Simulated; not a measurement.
Fm+, configuration [Rn] 5f12 7s1.

Method: scalar-relativistic Kohn-Sham, PBE, spin-polarised, spherical densities, finite nucleus; open shells are filled with parallel spins first (spin-orbit coupling, left out, can overturn this in heavy ions); Fermi nuclear charge, rms radius 5.89 fm (estimated from 0.836 A^(1/3) + 0.57 fm); hard spherical wall at 15 bohr; computed with a radial shooting solver on a logarithmic mesh with Libxc functionals.

Energy parts (eV):
part                       energy
total                  -944031.51
kinetic                1153396.26
electron-nucleus      -2429142.19
Hartree                 346688.23
exchange-correlation    -14973.82

Orbitals (lengths in bohr, moments of r in powers of bohr; r(max) is where P^2 peaks):
orbital  occ.  eigenvalue (eV)    r(max)
1s up       1        -142566.0  0.006920
1s down     1        -142566.0  0.006920
2s up       1        -27554.71   0.04225
2s down     1        -27554.70   0.04225
2p up       3        -22152.71   0.03708
2p down     3        -22152.69   0.03708
3s up       1        -7142.005    0.1203
3s down     1        -7141.724    0.1203
3p up       3        -5670.445    0.1253
3p down     3        -5670.144    0.1253
3d up       5        -4553.371    0.1029
3d down     5        -4553.132    0.1029
4s up       1        -1908.415    0.2669
4s down     1        -1908.234    0.2669
4p up       3        -1429.339    0.2895
4p down     3        -1429.189    0.2895
4d up       5        -1003.727    0.2919
4d down     5        -1003.558    0.2919
4f up       7        -573.3325    0.2496
4f down     7        -573.0628    0.2497
5s up       1        -442.8946    0.5432
5s down     1        -442.0660    0.5430
5p up       3        -289.4209    0.6085
5p down     3        -288.3672    0.6081
5d up       5        -143.8833    0.6783
5d down     5        -142.6643    0.6777
6s up       1         -67.1249     1.140
6s down     1         -66.0396     1.141
6p up       3         -32.1438     1.395
6p down     3         -31.2714     1.398
5f up       7         -12.3490    0.8249
5f down     5         -11.1494    0.8245
7s up       1          -9.9131     3.014
7s down     0          -8.9766     3.019
6d up       0          -6.5716     2.235
6d down     0          -5.7035     2.214
7p up       0          -5.4088     4.239
6f up       0          -0.8459     7.769

The highest occupied level is 7s up at -9.913 eV. Spin moment in Bohr magnetons: 3. The pressure on the wall is 0.00000136 GPa. The electron density at the nucleus is 1.368e+07 e/bohr^3 (large components only). The density falls to 0.001 e/bohr^3 at r = 4.34 bohr. Summed over all electrons, <r^2> = 66.85 bohr^2, which gives a Langevin (diamagnetic) susceptibility term of -52.9 x 10^-6 cm^3/mol.

The calculation behind this took 0.4 s of wall time on one thread (processor not recorded).
